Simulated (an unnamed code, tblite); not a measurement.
Cost and result up the ladder for MnCl tetracyanoporphyrin (C₂₄H₈ClMnN₈) (42 atoms). The state is a quintet with charge 0. Geometry: r2SCAN-D4/def2-SVP.

```xyz
42

N    -4.086    4.162    1.529
C    -3.297    3.353    1.244
C    -2.332    2.358    0.900
C    -2.799    1.178    0.302
C    -4.186    0.913    0.027
C    -4.237   -0.322   -0.553
C    -2.880   -0.795   -0.624
N    -2.013    0.123   -0.088
C    -2.511   -2.037   -1.163
C    -3.551   -2.869   -1.678
N    -4.401   -3.550   -2.094
C    -1.196   -2.522   -1.234
C    -0.842   -3.805   -1.783
C     0.515   -3.909   -1.677
C     0.972   -2.690   -1.065
N    -0.082   -1.857   -0.788
C     2.319   -2.411   -0.787
C     3.286   -3.398   -1.145
N     4.075   -4.207   -1.433
C     2.786   -1.233   -0.183
C     4.172   -0.972    0.102
C     4.222    0.262    0.682
C     2.866    0.739    0.744
N     1.997   -0.187    0.225
C     2.498    1.984    1.277
C     3.540    2.823    1.778
N     4.389    3.505    2.192
C     1.182    2.466    1.355
C     0.827    3.744    1.913
C    -0.530    3.849    1.807
C    -0.986    2.634    1.185
N     0.067    1.793    0.925
H    -5.005    1.594    0.255
H    -5.106   -0.876   -0.905
H    -1.552   -4.522   -2.191
H     1.161   -4.732   -1.980
H     4.990   -1.657   -0.119
H     5.091    0.812    1.041
H     1.537    4.457    2.331
H    -1.177    4.668    2.118
Mn    0.022    0.092   -0.197
Cl    0.255    1.042   -2.243
```

The unnamed code on 2 threads of AMD EPYC 7R13 on a shared host and a share (18 GiB) of an NVIDIA H100 80GB HBM3; xTB runs through tblite. Times are rough, summed over both states, and most runs start from the orbitals of an earlier one. PBE0-D4/def2-SVP serves as the yardstick here, not as an exact answer. The other state is a sextet, and no other spin of it was run.

The xTB rows come from tblite. HSE06 is defined as in plane-wave codes, on full-range PBE exchange. Single mean-field runs in def2-SVP are fitted with def2-universal-jkfit. HOMO above LUMO, or a gap near zero within one spin, warns that the state may not be the lowest or that an electron is smeared out.

Run but left out: PBE-D4/def2-SVP, BLYP-D4/def2-SVP (charge +1 sextet: an occupied level 0.00 to 0.01 eV above an empty one).

At PBE0-D4/def2-SVP the highest occupied level of the quintet has α spin (-6.95 eV), and emptying it gives a quartet, which wasn't run; the ionisation energy to the sextet shown is then probably not the lowest one.

Raw xTB energies of ions are shifted by several eV, and xTB has no spin-polarisation term.

| level | functions | vertical IE (eV) | difference from PBE0-D4/def2-SVP (eV) | remarks |
| --- | --- | --- | --- | --- |
| B97M-V/def2-SVP | 537 | 8.30 | -0.07 | gap within one spin near zero (+1 sextet), lower spin may lie lower (+1 sextet) |
| r2SCAN-D4/def2-SVP (with forces) | 537 | 8.37 | 0.00 | gap within one spin near zero (+1 sextet), lower spin may lie lower (+1 sextet) |
| PBE0-D4/def2-SVP (with forces) | 537 | 8.38 | 0.00 | – |
| HSE06-D4/def2-SVP | 537 | 8.38 | 0.01 | – |
| GFN1-xTB | 162 | 13.50 | 5.12 | – |
| GFN2-xTB | 154 | 13.17 | 4.79 | – |

(1) Estimate how long each takes.

Answers

(1) HSE06-D4/def2-SVP 21 s; PBE0-D4/def2-SVP (with forces) 32 s; B97M-V/def2-SVP 38 s; r2SCAN-D4/def2-SVP (with forces) 48 s. On shared hardware such times vary by a factor of up to 3.
